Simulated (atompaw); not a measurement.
**LDA (PW92) PAW (atompaw) dataset for gadolinium (Gd), scalar-relativistic all-electron reference.**

atompaw 4.2.0.5 input, output lines left out:

```
Gd 64
LDA-PW scalarrelativistic loggrid 2001 logderivrange -8 5 326
6 6 5 4 0 0
6 0 0
6 1 0
5 2 0
4 3 7
0 0 0
c
c
c
c
v
v
c
c
c
v
v
c
c
v
v
3
3.00 2.70 2.45 1.70
n
n
y
0.75
n
y
-2.05
n
custom rrkj gramschmidtortho gaussian
4 0 troulliermartins
2.30
2.40
2.35
2.45
3.00
3.00
0.85
0.85
```

All-electron outer shells of the reference configuration (LDA (PW92), scalar-relativistic, ld1.x):

```
shell  level (eV)  outermost node (bohr)  outermost maximum (bohr)
   4p     -300.99                   0.29                      0.54
   4d     -172.78                   0.27                      0.56
   5s      -74.94                   0.65                      1.20
   5p      -52.07                   0.70                      1.35
   4f      -34.03                      –                      0.56
   5d      -24.88                   0.79                      1.81
   6s      -22.52                   1.56                      2.83
   6p      -16.98                   1.81                      3.37
```

**Question.** Estimate the cutoffs (Ry, on a coarse ladder) from which the occupation-weighted sum of valence levels, in a spherical-Bessel basis at the reference potential, stays within 10 and 1 mRy of its value at 400 Ry.

**Answer.** 260 Ry and over 300 Ry.

**Question.** Does the potential have ghost states?

**Answer.** No extra level below or beside the all-electron valence levels (s, p, d, f tested).

**Question.** Is the overlap operator S = 1 + Σ q|β⟩⟨β| positive definite (Bessel basis up to 400 Ry)?

**Answer.** Yes: its lowest eigenvalue is 0.06 (p channel).

**Question.** Which valence shell sets the plane-wave cutoff?

**Answer.** 4f: its level needs 300 Ry to come within 1 mRy, against 15 Ry for 5p.

Run time: the atompaw run behind this needed 14 s of wall time on one thread (processor not recorded).
